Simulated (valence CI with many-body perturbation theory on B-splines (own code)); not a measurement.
Results of a calculation; reference values are marked as such.
Rg XXXIX: magnetic and hyperfine properties of the levels

Level of theory: configuration interaction combined with many-body perturbation theory (CI+MBPT): five valence electrons over a frozen Dirac-Fock core [Xe] 4f14, radial functions for each j: 7 s, 7 p, 8 d, 6 f, 4 g, 1 h, with the one-electron correlation potential Σ1 (screened to all orders), the two-electron term Σ2, the three-electron term Σ3, Breit, model QED; selected single and double excitations, second order for the rest (own B-spline code, finite nucleus).

No measured spectrum was set against this ion. As an estimate, large intervals hold to a few tenths of a per cent, small ones and those within an open d or f shell to about a per cent. The list stops below the first excitations out of the core. Only levels of the ground parity were solved; by the run's estimate the other parity begins above the list, which can be wrong where configurations are misplaced. The start configuration was taken from a lighter ion of the sequence.

A/g_I is the dipole constant over the nuclear g factor μ/I (μ in nuclear magnetons, uniformly magnetised nucleus), B/Q the quadrupole constant per barn. Both hold the static response of the core; the bare values leave it out. Large factors of s and p1/2 electrons are usually good to 5 to 10 %; those of open d and f shells near neutrality can be off by tens of per cent, and small factors of p3/2, d and f electrons come from cancelling terms and can be off by a factor of two or in sign, in half-filled shells by more. B is blank for J = 1/2, where it vanishes, and for nearly pure S terms. Energies count from the lowest level.

Levels are named by their leading jj configuration (3d3/2^4 stands for four electrons in 3d with j = 3/2), which in mixed levels can hold well under half, so a name can repeat and another be missing. Letters in brackets count levels of one name in rising energy.

```csv
Level,E (cm⁻¹),g,A/g_I (MHz),A/g_I bare,B/Q (MHz/b),B/Q bare
(5d3/2^4 5d5/2) J=5/2,0,1.242,8310,12200,28100,24900
(5d3/2^3 5d5/2^2) J=5/2 [a],265130,1.330,2010,6290,8210,6940
(5d3/2^3 5d5/2^2) J=7/2 [a],294440,1.176,10800,13700,35400,32400
(5d3/2^3 5d5/2^2) J=3/2 [a],298490,1.127,15800,19000,26100,23800
(5d3/2^3 5d5/2^2) J=11/2,301930,1.097,16500,19000,-7100,-7670
(5d3/2^3 5d5/2^2) J=9/2,313420,1.134,13900,16600,32700,29700
(5d3/2^3 5d5/2^2) J=5/2 [b],322350,1.124,14700,17400,-2950,-2480
(5d3/2^3 5d5/2^2) J=7/2 [b],332670,1.060,18900,21200,-39700,-36300
(5d3/2^3 5d5/2^2) J=1/2,332780,1.720,-19300,-11200,,
(5d3/2^3 5d5/2^2) J=3/2 [b],378750,0.810,33800,34000,-37100,-34000
(5d3/2^2 5d5/2^3) J=5/2 [a],556340,1.346,-502,3380,1080,996
(5d3/2^2 5d5/2^3) J=7/2 [a],579980,1.214,8590,11800,-428,-392
(5d3/2^2 5d5/2^3) J=11/2,584840,1.099,15900,18300,188,197
(5d3/2^2 5d5/2^3) J=9/2 [a],587940,1.147,12900,15600,-1950,-1800
(5d3/2^2 5d5/2^3) J=1/2 [a],596500,0.422,60000,57900,,
(5d3/2^2 5d5/2^3) J=13/2,601100,1.073,17700,19900,-55.4,-16.7
(5d3/2^2 5d5/2^3) J=3/2 [a],602910,1.163,12200,15100,-111,-196
(5d3/2^2 5d5/2^3) J=5/2 [b],604650,1.020,20900,22800,-2240,-1950
(5d3/2^2 5d5/2^3) J=9/2 [b],621370,1.109,15400,17800,574,542
(5d3/2^2 5d5/2^3) J=7/2 [b],625880,0.989,23100,24800,-825,-704
(5d3/2^2 5d5/2^3) J=5/2 [c],628660,1.057,18700,20700,1620,1380
(5d3/2^2 5d5/2^3) J=3/2 [b],628950,0.871,30400,31200,2090,2010
(5d3/2^2 5d5/2^3) J=1/2 [b],644550,1.743,-24400,-17200,,
(5d3/2^2 5d5/2^3) J=7/2 [c],647930,1.033,20300,22300,356,286
(5d3/2^2 5d5/2^3) J=9/2 [c],669020,1.106,15600,18000,5230,4950
(5d3/2^2 5d5/2^3) J=3/2 [c],701640,1.184,10600,13700,-4400,-4090
(5d3/2^2 5d5/2^3) J=5/2 [d],714810,1.182,10700,13700,4040,3840
(5d3/2 5d5/2^4) J=5/2 [a],877850,1.265,4130,7250,-9750,-8430
(5d3/2 5d5/2^4) J=7/2 [a],902640,1.186,10500,13500,-37500,-34400
(5d3/2 5d5/2^4) J=3/2 [a],907900,1.032,18700,20000,-26800,-24500
(5d3/2 5d5/2^4) J=11/2,910370,1.079,17000,19200,6830,7450
(5d3/2 5d5/2^4) J=9/2,924030,1.122,14400,16800,-36300,-33100
(5d3/2 5d5/2^4) J=5/2 [b],934660,1.114,14900,17300,5300,4740
(5d3/2 5d5/2^4) J=7/2 [b],942470,1.029,20100,21800,42700,39200
(5d3/2 5d5/2^4) J=1/2,954540,1.436,-11300,-8670,,
(5d3/2 5d5/2^4) J=3/2 [b],997890,0.851,32700,33600,40400,37200
```

Run time: the calculation behind this took 4.5 min of wall time on one thread of Arm Neoverse V2. The host was shared with other jobs.
